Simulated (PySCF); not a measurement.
Potential energy surface of CF3 (anion, charge -1), singlet: umbrella (inversion) coordinate, bond length relaxed. Scanned: angle between the C-F bonds and the threefold axis (90 = planar). Other coordinates (C-F bond length) were minimised at PBE0/def2-TZVP.

Level of theory: CCSD(T) on RHF/aug-cc-pVDZ, 4 core orbitals frozen (PySCF 2.14.0).

Scanned values (°): 99, 102, 105, 108, 111, 114, 117, 120, 123, 126, 129, 132.

**Question.** Locate the minima and the barriers on this grid.

**Answer.** Lower than their neighbours: 117° (0.000 eV). Higher than their neighbours: 99° (2.826 eV, end of the scan), 132° (2.045 eV, end of the scan). The whole profile spans 2.826 eV.

The scan ran from 90.0 to 132.0; beyond the range shown the relaxed coordinates jump or full CI changes its symmetry label.
